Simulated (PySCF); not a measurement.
Isomers of [C7H11]+.

All values: PBE0/pcSseg-1 (PySCF) at GFN2-xTB geometries, gas phase, one conformer each.

Question: Rank by HOMO energy, lowest first.
A. `[CH3:1][CH2:2][CH2:3][c:4]1[cH:5][c+:6]1[CH3:7]` (charge +1) with C1–C2–C3–C4 70°, C2–C3–C4–C5 5°
B. `[CH2:1]=[CH:2][C+:3]([CH3:4])[C:5](=[CH2:6])[CH3:7]` (charge +1) with C1–C2–C3–C4 -10°, C2–C3–C5–C6 27°
C. `[CH3:1][CH2:2][c:3]1[cH:4][c+:5]1[CH2:6][CH3:7]` (charge +1) with C1–C2–C3–C4 5°, C4–C5–C6–C7 -179°

Answer: C (-14.19 eV), A (-13.55 eV), B (-12.70 eV).

Question: Rank by LUMO energy, highest first.
A. `[CH2:1]=[CH:2][C+:3]([CH3:4])[C:5](=[CH2:6])[CH3:7]` (charge +1) with C1–C2–C3–C4 -10°, C2–C3–C5–C6 27°
B. `[CH3:1][C@@H:2]1[CH2:3][CH:4]=[CH:5][CH+:6][CH2:7]1` (charge +1) with C1–C2–C3–C4 -79°, C2–C3–C4–C5 -20°, C4–C5–C6–C7 6°, C5–C6–C7–C2 20°
C. `[CH3:1][CH2:2][c:3]1[cH:4][c+:5]1[CH2:6][CH3:7]` (charge +1) with C1–C2–C3–C4 5°, C4–C5–C6–C7 -179°

Answer: C (-6.34 eV), A (-8.59 eV), B (-8.75 eV).

All values together:

```json
{"SMILES": "C=C[C+](C)C(=C)C", "HOMO (eV)": "-12.70", "LUMO (eV)": "-8.59", "lowest IAO charge (e)": "-0.437 (C)", "highest IAO charge (e)": "+0.227 (C)", "lowest Hirshfeld charge (e)": "-0.098 (C)", "highest Hirshfeld charge (e)": "+0.159 (C)"}
{"SMILES": "CCCc1c[c+]1C", "HOMO (eV)": "-13.55", "LUMO (eV)": "-6.34", "lowest IAO charge (e)": "-0.459 (C)", "highest IAO charge (e)": "+0.235 (H)", "lowest Hirshfeld charge (e)": "-0.110 (C)", "highest Hirshfeld charge (e)": "+0.144 (C)"}
{"SMILES": "CCc1c[c+]1CC", "HOMO (eV)": "-14.19", "LUMO (eV)": "-6.34", "lowest IAO charge (e)": "-0.424 (C)", "highest IAO charge (e)": "+0.235 (H)", "lowest Hirshfeld charge (e)": "-0.098 (C)", "highest Hirshfeld charge (e)": "+0.142 (C)"}
{"SMILES": "C[C@@H]1CC=C[CH+]C1", "HOMO (eV)": "-13.51", "LUMO (eV)": "-8.75", "lowest IAO charge (e)": "-0.428 (C)", "highest IAO charge (e)": "+0.211 (H)", "lowest Hirshfeld charge (e)": "-0.111 (C)", "highest Hirshfeld charge (e)": "+0.147 (C)"}
```

Conformers: `[CH2:1]=[CH:2][C+:3]([CH3:4])[C:5](=[CH2:6])[CH3:7]` (charge +1) with C1–C2–C3–C4 -10°, C2–C3–C5–C6 27°; `[CH3:1][CH2:2][CH2:3][c:4]1[cH:5][c+:6]1[CH3:7]` (charge +1) with C1–C2–C3–C4 70°, C2–C3–C4–C5 5°; `[CH3:1][CH2:2][c:3]1[cH:4][c+:5]1[CH2:6][CH3:7]` (charge +1) with C1–C2–C3–C4 5°, C4–C5–C6–C7 -179°; `[CH3:1][C@@H:2]1[CH2:3][CH:4]=[CH:5][CH+:6][CH2:7]1` (charge +1) with C1–C2–C3–C4 -79°, C2–C3–C4–C5 -20°, C4–C5–C6–C7 6°, C5–C6–C7–C2 20°.

Timing: 4 timed runs behind this (PBE0/pcSseg-1 NMR shielding; inputs of 18 atoms) took 18 to 51 s of wall time each, on one thread of Arm Neoverse N1 (where recorded). Some hosts were shared with other jobs.
